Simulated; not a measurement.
Input (B3LYP-D3(BJ)/def2-TZVP):

Input:
```yaml
crystal:
  periodic: [false, false, false]
  atoms:
    - {symbol: Al, position_ang: [-0.80338158, -0.78850393, -0.78368689]}
    - {symbol: O, position_ang: [0.17384363, 0.07040901, 0.14437990]}
    - {symbol: H, position_ang: [0.68919290, 0.75829310, 0.57934521]}
basis:
  gaussian:
    orbitals: def2-TZVP
hamiltonian:
  xc: b3lyp
  dispersion: d3bj
total_charge: 1
magnetization: {spin_polarized: true, initial_magnetization: 1}
relax: {f_tol: 0.002, max_steps: 150}
```

End of the output:

```
these checks for a lower state are left out or cut short: starts, cluster_reference, orbital_swaps, neighbouring_geometries, increment
integrals: 0.01 GiB planned
454 factors; their error is unknown
mean field: 0.19 GiB planned
mean field -8654.01446839 eV, -318.0291658117 hartree, gradient 2.3e-5 eV, S^2 0.751084; 0 other end points of the search recorded, 0 dependent functions left out
the calculation of the forces begins
reference -8654.01464574 eV, -318.0291723293 hartree; 11, 10 occupied and 63, 64 virtual orbitals, 454 factors
relax step   7: F+E_penalty+E_count = -8654.07448828 eV  Δ(F+E_penalty+E_count) = -2.586e-4 eV  max|allowed force component| = 9.237e-2 eV/Å  Δτ_max = 0.0081 Å  (30 SCF iters, accepted)
these checks for a lower state are left out or cut short: starts, cluster_reference, orbital_swaps, neighbouring_geometries, increment
integrals: 0.01 GiB planned
454 factors; their error is unknown
mean field: 0.19 GiB planned
mean field evaluation 64: about -8653.9623 eV, gradient 2.9e0 eV
mean field -8654.01551276 eV, -318.0292041915 hartree, gradient 1.6e-5 eV, S^2 0.751115; 0 other end points of the search recorded, 0 dependent functions left out
the calculation of the forces begins
reference -8654.01569000 eV, -318.0292107051 hartree; 11, 10 occupied and 63, 64 virtual orbitals, 454 factors
relax step   8: F+E_penalty+E_count = -8654.07561646 eV  Δ(F+E_penalty+E_count) = -1.128e-3 eV  max|allowed force component| = 5.096e-2 eV/Å  Δτ_max = 0.0519 Å  (31 SCF iters, accepted)
these checks for a lower state are left out or cut short: starts, cluster_reference, orbital_swaps, neighbouring_geometries, increment
integrals: 0.01 GiB planned
454 factors; their error is unknown
mean field: 0.19 GiB planned
mean field -8654.01573726 eV, -318.0292124418 hartree, gradient 1.4e-5 eV, S^2 0.751139; 0 other end points of the search recorded, 0 dependent functions left out
the calculation of the forces begins
reference -8654.01591457 eV, -318.0292189577 hartree; 11, 10 occupied and 63, 64 virtual orbitals, 454 factors
relax step   9: F+E_penalty+E_count = -8654.07589918 eV  Δ(F+E_penalty+E_count) = -2.827e-4 eV  max|allowed force component| = 2.728e-3 eV/Å  Δτ_max = 0.0214 Å  (32 SCF iters, accepted)
these checks for a lower state are left out or cut short: starts, cluster_reference, orbital_swaps, neighbouring_geometries, increment
integrals: 0.01 GiB planned
454 factors; their error is unknown
mean field: 0.19 GiB planned
mean field -8654.01573731 eV, -318.0292124436 hartree, gradient 2.1e-5 eV, S^2 0.751139; 0 other end points of the search recorded, 0 dependent functions left out
the calculation of the forces begins
reference -8654.01591461 eV, -318.0292189594 hartree; 11, 10 occupied and 63, 64 virtual orbitals, 454 factors
relax step  10: F+E_penalty+E_count = -8654.07589931 eV  Δ(F+E_penalty+E_count) = -1.271e-7 eV  max|allowed force component| = 1.221e-3 eV/Å  Δτ_max = 0.0001 Å  (21 SCF iters, accepted)
integrals: 0.01 GiB planned
454 factors; their error is unknown
mean field: 0.19 GiB planned
mean field evaluation 96: about -8654.0157 eV, gradient 7.1e-3 eV
mean field -8654.01573731 eV, -318.0292124436 hartree, gradient 2.1e-5 eV, S^2 0.751139; 1 other end points of the search recorded, 0 dependent functions left out
the calculation of the forces begins
reference -8654.01591461 eV, -318.0292189594 hartree; 11, 10 occupied and 63, 64 virtual orbitals, 454 factors
Total energy: -8654.07607661 eV, -318.0314298721 hartree
Atom 0 at    -0.808389    -0.751840    -0.797962 Å, force    -0.000570    -0.000446    -0.000554 eV/Å
Atom 1 at     0.213922     0.000846     0.206734 Å, force     0.000967     0.001221     0.000833 eV/Å
Atom 2 at     0.654122     0.791192     0.531266 Å, force    -0.000397    -0.000775    -0.000278 eV/Å
Dipole moment:    -0.416796    -0.153841    -0.445088 e Å
```
